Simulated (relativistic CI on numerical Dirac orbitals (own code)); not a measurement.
Energy levels of Cm³⁸⁺

Calculated at this level of theory: Dirac-Coulomb-Breit CI, KLI orbitals optimised for each configuration, model QED, unscaled Slater integrals (own radial code, finite nucleus).

Configuration list (outside the closed core [Ar] 3d10): 4s²4p⁶4d¹⁰4f¹², 4s²4p⁶4d⁹4f¹³, 4s²4p⁶4d¹⁰4f¹¹5s, 4s²4p⁶4d⁸4f¹⁴, 4s²4p⁶4d¹⁰4f¹⁰5s², 4s²4p⁶4d¹⁰4f¹¹5p, 4s²4p⁵4d¹⁰4f¹³, 4s²4p⁶4d¹⁰4f¹⁰5s5p, 4s²4p⁶4d⁹4f¹²5s, 4s4p⁶4d¹⁰4f¹³, 4s²4p⁴4d¹⁰4f¹⁴, 4s²4p⁶4d¹⁰4f¹¹5f, 4s²4p⁶4d⁸4f¹³5s, 4s²4p⁶4d¹⁰4f¹¹6p, 4p⁶4d¹⁰4f¹⁴, 4s4p⁶4d⁹4f¹⁴. Levels of other configurations are missing.

The lowest level is 4s²4p⁶4d¹⁰4f¹² ³H6, with 95 % of that term; Hund's rules for 4s²4p⁶4d¹⁰4f¹² give ³H with J = 6, in agreement.

```tsv
No.	Configuration	Term	J	E (cm⁻¹)	%	jj configuration (%)
1	4s²4p⁶4d¹⁰4f¹²	³H	6	0	95	4f7/2^6 (97)
2	4s²4p⁶4d¹⁰4f¹²	³F	4	13310	60	4f7/2^6 (100)
3	4s²4p⁶4d¹⁰4f¹²	¹D	2	61834	53	4f7/2^6 (97)
4	4s²4p⁶4d¹⁰4f¹²	³H	5	117265	100	4f5/2^5 4f7/2^7 (100)
5	4s²4p⁶4d¹⁰4f¹²	³F	4	133294	36	4f5/2^5 4f7/2^7 (99)
6	4s²4p⁶4d¹⁰4f¹²	³F	3	137769	100	4f5/2^5 4f7/2^7 (100)
7	4s²4p⁶4d¹⁰4f¹²	³P	0	139942	65	4f7/2^6 (95)
8	4s²4p⁶4d¹⁰4f¹²	³P	2	181798	57	4f5/2^5 4f7/2^7 (92)
9	4s²4p⁶4d¹⁰4f¹²	¹I	6	196312	95	4f5/2^5 4f7/2^7 (97)
10	4s²4p⁶4d¹⁰4f¹²	³P	1	212345	100	4f5/2^5 4f7/2^7 (100)
11	4s²4p⁶4d¹⁰4f¹²	³H	4	248060	68	4f5/2^4 4f7/2^8 (99)
12	4s²4p⁶4d¹⁰4f¹²	¹D	2	292901	47	4f5/2^4 4f7/2^8 (95)
13	4s²4p⁶4d¹⁰4f¹²	¹S	0	399249	65	4f5/2^4 4f7/2^8 (95)
14	4f¹¹(4I°)5s	⁵I°	8	1943531	83	4f7/2^5 5s (94)
15	4f¹¹(4I°)5s	³I°	7	1962255	57	4f7/2^5 5s (94)
16	4f¹¹(2G°)5s	³G°	5	1985550	44	4f7/2^5 5s (98)
17	4f¹¹(4F°)5s	³F°	4	1995684	24	4f7/2^5 5s (98)
18	4f¹¹(2H°)5s	³H°	6	1999302	51	4f7/2^5 5s (94)
19	4f¹¹(2H°)5s	¹H°	5	2010433	27	4f7/2^5 5s (92)
20	4f¹¹(2P°)5s	³P°	2	2012779	39	4f7/2^5 5s (97)
21	4f¹¹(2D°)5s	³D°	1	2018168	40	4f7/2^5 5s (99)
22	4f¹¹(2D°)5s	³D°	3	2054982	59	4f7/2^5 5s (90)
23	4f¹¹(2D°)5s	³D°	2	2061349	33	4f7/2^5 5s (89)
24	4f¹¹(4I°)5s	⁵I°	7	2062730	70	4f5/2^5 4f7/2^6 5s (96)
25	4f¹¹(4I°)5s	⁵I°	6	2069813	53	4f5/2^5 4f7/2^6 5s (96)
26	4f¹¹(2F°)5s	³F°	4	2076278	43	4f7/2^5 5s (86)
27	4f¹¹(2F°)5s	³F°	3	2084919	27	4f7/2^5 5s (88)
28	4f¹¹(4F°)5s	⁵F°	5	2099175	37	4f5/2^5 4f7/2^6 5s (97)
29	4f¹¹(2H°)5s	³H°	4	2100041	31	4f5/2^5 4f7/2^6 5s (95)
30	4f¹¹(4G°)5s	⁵G°	6	2107353	42	4f5/2^5 4f7/2^6 5s (95)
31	4f¹¹(4F°)5s	⁵F°	4	2114774	30	4f5/2^5 4f7/2^6 5s (96)
32	4f¹¹(4G°)5s	⁵G°	5	2116217	29	4f5/2^5 4f7/2^6 5s (91)
33	4f¹¹(2G°)5s	³G°	3	2116824	34	4f5/2^5 4f7/2^6 5s (98)
34	4f¹¹(4S°)5s	⁵S°	2	2116934	49	4f5/2^5 4f7/2^6 5s (96)
35	4f¹¹(2K°)5s	³K°	8	2120150	66	4f5/2^5 4f7/2^6 5s (90)
36	4f¹¹(4S°)5s	³S°	1	2125910	44	4f5/2^5 4f7/2^6 5s (98)
37	4f¹¹(2K°)5s	³K°	7	2127703	37	4f5/2^5 4f7/2^6 5s (93)
38	4f¹¹(4G°)5s	⁵G°	5	2133300	41	4f5/2^5 4f7/2^6 5s (93)
39	4f¹¹(4G°)5s	³G°	4	2142484	35	4f5/2^5 4f7/2^6 5s (95)
40	4f¹¹(2D°)5s	³D°	3	2144167	48	4f5/2^5 4f7/2^6 5s (94)
41	4f¹¹(2D°)5s	¹D°	2	2150432	33	4f5/2^5 4f7/2^6 5s (92)
42	4f¹¹(2P°)5s	³P°	0	2151217	79	4f5/2^5 4f7/2^6 5s (99)
43	4f¹¹(2P°)5s	³P°	1	2156696	50	4f5/2^5 4f7/2^6 5s (99)
44	4f¹¹(2I°)5s	³I°	7	2160511	64	4f5/2^5 4f7/2^6 5s (98)
45	4f¹¹(2I°)5s	³I°	6	2160952	48	4f5/2^5 4f7/2^6 5s (96)
```

Energies count from the lowest computed level; ° marks odd parity. Percentages are summed over parent terms; the parents shown are those of the largest component, closed shells are left out there. Filled j subshells are mostly left out of the jj labels.

The mean weight of the leading LS term, summed over parents, in these 45 levels is 53 %, and that of the leading jj configuration (from the same eigenvectors) 95 %, so jj coupling describes them better and the LS labels are nominal.

At this charge energies of transitions that change n are usually good to better than 1 %, and those within a shell (Δn = 0) to a few per cent. Terms inside the open d or f shell come out 10 to 20 % too wide with unscaled integrals.

LS names give the leading component of a level, which can be under half, so a name can repeat, a term be missing and a line seem to break the LS rules.

Timing: the calculation behind this took 2.8 s of wall time on one thread (processor not recorded).
